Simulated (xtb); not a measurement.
HBCl, charge +1, singlet, from a rough starting geometry (a state made from the parent by changing its charge); GFN2-xTB run with xtb 6.7.1.

xtb was given this input:
```
$ xtb mol.xyz --gfn 2 --chrg 1 --opt vtight --json

# file mol.xyz
3

B     -0.15631488     0.02230362     0.01363219
Cl     1.38408171     0.07517822    -0.01429897
H     -1.26752237    -0.06462460     0.00182113
```

### Question
Write the output that xtb gives for this input, abridged.

### Answer

```
   ID    Z sym.   atoms
    1    5 B      1
    2   17 Cl     2
    3    1 H      3

           -------------------------------------------------
          |                Calculation Setup                |
           -------------------------------------------------

           -------------------------------------------------
          |                 G F N 2 - x T B                 |
           -------------------------------------------------

          ...................................................
          :                      SETUP                      :
          :.................................................:
          :  # basis functions                  15          :
          :  # atomic orbitals                  14          :
          :  # shells                            6          :
          :  # electrons                        10          :
          :  max. iterations                   250          :
          :  Hamiltonian                  GFN2-xTB          :
          :  restarted?                      false          :
          :  GBSA solvation                  false          :
          :  PC potential                    false          :
          :  electronic temp.          300.0000000     K    :
          :  accuracy                    1.0000000          :
          :  -> integral cutoff          0.2500000E+02      :
          :  -> integral neglect         0.1000000E-07      :
          :  -> SCF convergence          0.1000000E-05 Eh   :
          :  -> wf. convergence          0.1000000E-03 e    :
          :  Broyden damping             0.4000000          :
          :  net charge                          1          :
          :  unpaired electrons                  0          :
          ...................................................

 iter      E             dE          RMSdq      gap      omega  full diag
   1     -5.2900306 -0.529003E+01  0.209E+01    4.87       0.0  T
   2     -5.4361677 -0.146137E+00  0.140E+01    5.94       1.0  T
   3     -5.8438802 -0.407712E+00  0.777E+00    5.37       1.0  T
   4     -5.7668249  0.770553E-01  0.561E+00    5.16       1.0  T
   5     -5.8342647 -0.674398E-01  0.285E+00    5.61       1.0  T
   6     -5.8491113 -0.148467E-01  0.619E-01    5.64       1.0  T
   7     -5.8487352  0.376103E-03  0.775E-01    5.63       1.0  T
   8     -5.8484508  0.284493E-03  0.912E-01    5.59       1.0  T
   9     -5.8492135 -0.762757E-03  0.582E-01    5.59       1.0  T
  10     -5.8499380 -0.724525E-03  0.591E-03    5.61       9.8  T
  11     -5.8499379  0.133525E-06  0.954E-03    5.61       6.1  T
  12     -5.8499381 -0.209313E-06  0.903E-04    5.61      63.9  T
  13     -5.8499381 -0.156255E-08  0.208E-04    5.61     278.0  T

   *** convergence criteria satisfied after 13 iterations ***

         :::::::::::::::::::::::::::::::::::::::::::::::::::::
         ::                     SUMMARY                     ::
         :::::::::::::::::::::::::::::::::::::::::::::::::::::
         :: total energy              -5.803279284055 Eh    ::
         :: gradient norm              0.064018294575 Eh/a0 ::
         :: HOMO-LUMO gap              5.610974493772 eV    ::
         ::.................................................::
         :: SCC energy                -5.849938116794 Eh    ::
         :: -> isotropic ES            0.155633543253 Eh    ::
         :: -> anisotropic ES         -0.009584348668 Eh    ::
         :: -> anisotropic XC         -0.003994505690 Eh    ::
         :: -> dispersion             -0.000599010719 Eh    ::
         :: repulsion energy           0.046658832738 Eh    ::
         :: add. restraining           0.000000000000 Eh    ::
         :: total charge               1.000000000000 e     ::
         :::::::::::::::::::::::::::::::::::::::::::::::::::::

      -----------------------------------------------------------
     |                   =====================                   |
[...]
 * total energy  :    -5.8032793 Eh     change       -0.8124079E-10 Eh
 * total energy  :    -5.8048656 Eh     change       -0.1586350E-02 Eh
 * total energy  :    -5.8051214 Eh     change       -0.2557702E-03 Eh
 * total energy  :    -5.8051367 Eh     change       -0.1527735E-04 Eh
 * total energy  :    -5.8051499 Eh     change       -0.1326728E-04 Eh
 * total energy  :    -5.8051532 Eh     change       -0.3264706E-05 Eh
 * total energy  :    -5.8051541 Eh     change       -0.8903419E-06 Eh
 * total energy  :    -5.8051543 Eh     change       -0.2390493E-06 Eh
 * total energy  :    -5.8051543 Eh     change       -0.1174403E-09 Eh
   *** GEOMETRY OPTIMIZATION CONVERGED AFTER 9 ITERATIONS ***
         :: total energy              -5.805154342892 Eh    ::
[...]
         :: SCC energy                -5.853047558382 Eh    ::
         :: -> isotropic ES            0.154542497771 Eh    ::
         :: -> anisotropic ES         -0.009703820953 Eh    ::
         :: -> anisotropic XC         -0.003409815673 Eh    ::
         :: -> dispersion             -0.000598946389 Eh    ::
         :: repulsion energy           0.047893215490 Eh    ::
         :: add. restraining           0.000000000000 Eh    ::
         :: total charge               1.000000000000 e     ::
         :::::::::::::::::::::::::::::::::::::::::::::::::::::

           -------------------------------------------------
          |                Property Printout                |
           -------------------------------------------------

    * Orbital Energies and Occupations

         #    Occupation            Energy/Eh            Energy/eV
      -------------------------------------------------------------
         1        2.0000           -1.3216864             -35.9649
         2        2.0000           -0.8207368             -22.3334
         3        2.0000           -0.7850452             -21.3622
         4        2.0000           -0.7850452             -21.3622
         5        2.0000           -0.7692984             -20.9337 (HOMO)
         6                         -0.5594746             -15.2241 (LUMO)
         7                         -0.5594746             -15.2241
         8                         -0.3213596              -8.7446
         9                         -0.2897172              -7.8836
        10                         -0.2897172              -7.8836
        11                         -0.2636290              -7.1737
        12                         -0.2636290              -7.1737
        13                         -0.0619677              -1.6862
        14                          0.8338571              22.6904
      -------------------------------------------------------------
                  HL-Gap            0.2098238 Eh            5.7096 eV
             Fermi-level           -0.6643865 Eh          -18.0789 eV

     #   Z          covCN         q      C6AA      α(0)
     1   5 B        1.767     0.363    33.659    12.224
     2  17 Cl       0.825     0.452    86.604    14.236
     3   1 H        0.942     0.186     1.173     1.693

 Mol. C6AA /au·bohr⁶  :        258.945493
 Mol. C8AA /au·bohr⁸  :       9975.067582
 Mol. α(0) /au        :         28.154075

Wiberg/Mayer (AO) data.
largest (>0.10) Wiberg bond orders for each atom

 ---------------------------------------------------------------------------
     #   Z sym  total        # sym  WBO       # sym  WBO       # sym  WBO
 ---------------------------------------------------------------------------
     1   5 B    3.147 --     2 Cl   2.194     3 H    0.953
     2  17 Cl   2.206 --     1 B    2.194
     3   1 H    0.966 --     1 B    0.953
 ---------------------------------------------------------------------------

Topologies differ in total number of bonds
Writing topology from bond orders to xtbtopo.mol

molecular dipole:
                 x           y           z       tot (Debye)
 q only:        0.636       0.055      -0.004
   full:        1.159       0.082      -0.007       2.954
molecular quadrupole (traceless):
                xx          xy          yy          xz          yz          zz
 q only:        4.192       0.347      -2.086      -0.042      -0.002      -2.106
  q+dip:        7.065       0.588      -3.516      -0.070      -0.004      -3.549
   full:        4.591       0.396      -2.284      -0.045      -0.003      -2.307

optimized geometry written to: xtbopt.xyz

           -------------------------------------------------
          | TOTAL ENERGY               -5.805154342892 Eh   |
          | GRADIENT NORM               0.000001207854 Eh/α |
          | HOMO-LUMO GAP               5.709596031152 eV   |
           -------------------------------------------------
```
